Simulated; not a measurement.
`C#C[Si](F)(F)[GaH2]` and `C#C[SiH](F)F` differ in one atom or group.

PBE0-D4/def2-TZVP geometries, multiplicity 1.

Scalar relativity is left out up to krypton.

```
                                                                                  property  `C#C[Si](F)(F)[GaH2]`
                                                        HOMO energy (PBE0/def2-TZVPP) / eV                  -7.96
                                                        LUMO energy (PBE0/def2-TZVPP) / eV                  -2.55
                                                         HOMO energy (PBE/def2-TZVPP) / eV                  -6.80
                                            size of the dipole moment (PBE/def2-TZVPP) / D                   2.08
ideal-gas entropy at 298 K and 1 bar (rigid rotor, harmonic PBE0-D4/def2-TZVP) / J/(mol·K)                    402
                                                       HOMO–LUMO gap (PBE/def2-TZVPP) / eV                   3.46
```

Task: What does the change do to each property? (Estimate.)

Result: The calculation gave: 
```tsv
property	`C#C[SiH](F)F`	shift
HOMO energy (PBE0/def2-TZVPP) / eV	-9.01	-1.05
LUMO energy (PBE0/def2-TZVPP) / eV	-0.80	1.75
HOMO energy (PBE/def2-TZVPP) / eV	-7.76	-0.96
size of the dipole moment (PBE/def2-TZVPP) / D	2.07	-0.01
ideal-gas entropy at 298 K and 1 bar (rigid rotor, harmonic PBE0-D4/def2-TZVP) / J/(mol·K)	318	-84
HOMO–LUMO gap (PBE/def2-TZVPP) / eV	6.01	2.55
```

With PBE0 the HOMO falls by 1.05 eV and the LUMO rises by 1.75 eV, so the gap widens by about 2.80 eV. PBE moves the HOMO by -0.96 eV and ωB97M-V by -1.27 eV. The zero-point energy changes by -12.7 kJ/mol with -6 modes. Dipoles are sizes alone; their direction can turn. Modes under 60 cm⁻¹, often nearly free rotors, make the harmonic entropy too high.

Positive LUMOs are unbound, so they and the gaps depend on the basis.

Wall times of runs on species here (7 to 9 atoms): PBE0-D4/def2-TZVPP single point (2 runs), 2.6 to 2.7 s each; B97M-V/def2-TZVPP single point (2 runs), 6 to 8.5 s each; wB97M-V/def2-TZVPP single point (2 runs), 8.5 to 11 s each; PBE0-D4/def2-TZVP relaxation (2 runs), 23 s to 1.7 min each; PBE0-D4/def2-TZVP vibrational analysis (2 runs), 67 s to 2.2 min each. They ran on 2 to 4 threads of Intel Xeon Platinum 8488C (where recorded). Some hosts were shared with other jobs. The program was a development build.
